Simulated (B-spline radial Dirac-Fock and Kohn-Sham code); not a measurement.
Ionisation of each subshell: Np⁴⁰⁺

System: the Np⁴⁰⁺ ion, 1s2 2s2 2p6 3s2 3p6 3d10 4s2 4p6 4d10 4f7; nuclear rms radius 5.7436 fm (A = 237).

The computed values come from an atomic code on a B-spline grid: Dirac-Fock (average of configuration) total-energy differences with a finite nucleus, the Breit interaction including its frequency dependence, and self-energy and vacuum-polarisation corrections. The model has no electron correlation. Energies are counted from the vacuum level.

All terms are in eV, carry their sign (relaxation lowers the binding energy) and add up to the binding energy; ⟨r⟩ is the mean radius of the orbital in the initial state.

```
  subshell  −ε (Koopmans)  relaxation    Breit  self-energy  vacuum polarisation  binding energy  ⟨r⟩ (bohr)
    K (1s)       121117.2      -81.16  -498.42      -356.74                90.54        120271.4       0.013
   L1 (2s)        24174.4      -39.71   -62.98       -58.80                14.40         24027.3       0.056
L2 (2p1/2)        23350.3      -45.43  -103.78        -5.51                 1.76         23197.3       0.045
L3 (2p3/2)        19304.9      -39.34   -55.43        -5.47                -0.41         19204.2       0.055
   M1 (3s)         7349.7      -15.23   -13.20       -13.98                 3.41          7310.7       0.144
M2 (3p1/2)         6977.5      -16.60   -21.75        -1.71                 0.47          6937.9       0.135
M3 (3p3/2)         6025.0      -13.94   -11.13        -1.52                -0.12          5998.3       0.154
M4 (3d3/2)         5443.9      -16.96    -9.83         0.81                -0.14          5417.7       0.132
M5 (3d5/2)         5253.0      -16.04    -6.70         0.33                -0.13          5230.4       0.138
   N1 (4s)         2955.7       -3.02    -3.78        -4.08                 1.00          2945.9       0.305
N2 (4p1/2)         2785.5       -3.20    -6.05        -0.48                 0.14          2776.0       0.301
N3 (4p3/2)         2509.2       -2.46    -2.96        -0.44                -0.04          2503.3       0.331
N4 (4d3/2)         2238.2       -2.77    -2.42         0.21                -0.04          2233.2       0.323
N5 (4d5/2)         2184.9       -2.52    -1.56         0.08                -0.04          2180.9       0.332
 N6,7 (4f)         1848.5       -3.10    -0.43         0.16                -0.03          1845.1       0.311
```

For the deepest level, K (1s), the Breit terms make up -0.414 % of the binding energy, QED -0.221 % and orbital relaxation -0.067 %.

Going to the tabulated ground configuration of the next ion removes an electron from N6,7 (4f), computed at 1845.1 eV. NIST lists 1820 ± 90 eV as the ionisation energy of this species (theoretical), -25.13 eV from the computed value, within the stated uncertainty.
